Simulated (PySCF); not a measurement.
# UHF on Rf⁶⁷⁺ (rutherfordium, charge +67)

Configuration: [Kr] 4d1, 2D determinant. All numbers are calculated (PySCF 2.14, scalar relativity by spin-free X2C-1e, in an even-tempered Gaussian basis (17 s from 11 bohr⁻², ratio 2.5; 14 p from 15 bohr⁻², ratio 2.5; 8 d from 15 bohr⁻², ratio 2.5; 4 f from 60 bohr⁻², ratio 2.7; 3 g from 90 bohr⁻², ratio 2.7)).

| Property | Result |
| --- | --- |
| Total energy | -34587.710836 hartree |
| One-electron energy | -39833.7956 hartree |
| Hartree (Coulomb) energy | 5680.0425 hartree |
| Exchange energy | -433.9577 hartree |
| ⟨S²⟩ | 0.7501 |
| ⟨L²⟩ | 6.001 |
| Sum of ⟨r⟩ | 4.828 bohr |
| Sum of ⟨r²⟩ | 0.9923 bohr² |
| Traceless quadrupole moment −½Σ⟨3z² − r²⟩ along its main axis | 0.0213 e·bohr² |

| shell | electrons | mean orbital energy (hartree) | spread (hartree) | rms radius, mean of both spins (bohr) |
| --- | --- | --- | --- | --- |
| 1s α | 1 | -5958.39870 | 0 | 0.0125 |
| 1s β | 1 | -5958.39532 | 0 | 0.0125 |
| 2s α | 1 | -1302.24470 | 0 | 0.0507 |
| 2s β | 1 | -1302.11258 | 0 | 0.0507 |
| 2p α | 3 | -1071.01133 | 0.03410 | 0.0497 |
| 2p β | 3 | -1070.86111 | 0.14697 | 0.0497 |
| 3s α | 1 | -453.38550 | 0 | 0.129 |
| 3s β | 1 | -453.32332 | 0 | 0.129 |
| 3p α | 3 | -389.24587 | 0.14531 | 0.135 |
| 3p β | 3 | -389.17235 | 0.22594 | 0.135 |
| 3d α | 5 | -340.25324 | 0.38520 | 0.125 |
| 3d β | 5 | -340.10415 | 0.26772 | 0.125 |
| 4s α | 1 | -215.58889 | 0 | 0.258 |
| 4s β | 1 | -215.24063 | 0 | 0.258 |
| 4p α | 3 | -191.47378 | 0.19663 | 0.278 |
| 4p β | 3 | -191.06948 | 0.29814 | 0.278 |
| 4d α | 1 | -172.64778 | 0 | 0.276 |

Spin-orbit coupling, absent here, splits the open shell strongly.

Densities and radii are taken from the X2C orbitals without a picture-change correction, which distorts them close to the nucleus.

Spin-orbit constants ζ (cm⁻¹) from the X2C one-electron operator on these orbitals: bare nucleus, nucleus screened by l(l+1)(2l+1)/3 electrons, and screened by the Breit-Pauli mean field of the electrons.

```tsv
shell	bare	screened nucleus	mean field
2p	32360000	31740000	31600000
3p	8103000	7947000	7919000
3d	1171000	1058000	1038000
4p	2769000	2716000	2708000
4d	402900	364100	358500
```

To first order the Landé constant is A = 358500 cm⁻¹, so the lowest level has J = 3/2 and lies 66.7 eV below the centre of the term. First order in ζ underestimates the shift of the j = l − 1/2 level at high Z.
